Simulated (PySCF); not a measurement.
Species: C3H6NSSi (doublet state).
Cartesian coordinates in Å at the GFN2-xTB level; atoms count from 1:
```xyz
12
C3H6NSSi angstrom
C     -1.681   -0.362    0.298
C     -0.679   -0.138   -0.763
Si     1.112    0.178   -0.463
S      1.812   -1.013    1.208
C      1.373    1.917    0.179
N      1.487    2.986    0.570
H     -2.249   -1.277    0.107
H     -1.226   -0.423    1.283
H     -2.413    0.452    0.302
H     -1.064   -0.115   -1.773
H      1.979   -0.021   -1.618
H      1.548   -2.183    0.644
```

The hyperfine couplings belong to this conformer and change with its torsions.

Identity: `C[CH][Si@H](S)C#N` [radical].

Theory: UKS B3LYP, pcH-1 on C H N S Si, non-relativistic, mean-field spin-orbit, GIAO in PySCF 2.14.0. One conformer (not necessarily the lowest) at the GFN2-xTB geometry, without solvent, vibrations or thermal averaging. Couplings are sensitive to structure, and on GFN2-xTB geometries they can be far from those on DFT ones. No stability test was run, so a lower SCF solution isn't excluded.

The Mulliken spin populations are largest on C2 (+0.97) and C1 (-0.08). C2 is the only atom above +0.15. The positive populations add up to 1.12 and the negative ones to -0.12, together 2S = 1. The angles at C2 add up to 359.9°, so it is planar; its axial dipolar tensor and the negative coupling of its proton fit spin in a p orbital normal to that plane.

Q: McConnell's relation a(H) = Q·ρ ties the coupling of a proton on a planar π carbon to the spin population of that carbon. What Q do the computed values give?

A: 
| H | C | ρ(C) | a(H) (G) | a/ρ (G) |
| --- | --- | --- | --- | --- |
| H10 | C2 | +0.972 | -19.61 | -20.2 |

One proton gives one ratio, Q = -20.2 G, and no test of linearity.

Q: List the C–H protons on four-coordinate carbons next to a three-coordinate spin centre, with their couplings and θ (C–H bond against the normal to the plane of the centre's neighbours, projected along the bond that joins the two).

A: 
```csv
β H,on,centre,θ (°),cos²θ,a (G)
H7,C1,C2,37,0.64,+38.40
H8,C1,C2,85,0.01,+0.89
H9,C1,C2,26,0.80,+46.91
```

Fitting the Heller–McConnell form a = ρ(B0 + B2 cos²θ), with Mulliken ρ = 0.97, gives B0 = 0.6 G and B2 = 59.8 G, with a largest miss of 0.4 G. By this fit the coupling would be 58.7 G at θ = 0° and 0.6 G at 90°.

Q: What would the freely rotating methyl group on C1 show?

A: Three equal couplings, a 1:3:3:1 quartet. The mean of the three values of this geometry estimates the splitting: 28.7 G, or 80.5 MHz (three bonds 120° apart have a mean cos²θ of 1/2 at any torsion).

Couplings in gauss use g_iso = 2.0025.

The PySCF run behind this (12 atoms in its input) took 46 s of wall time on one thread of Arm Neoverse V2, with a peak memory of 0.78 GiB. The host was shared with other jobs.
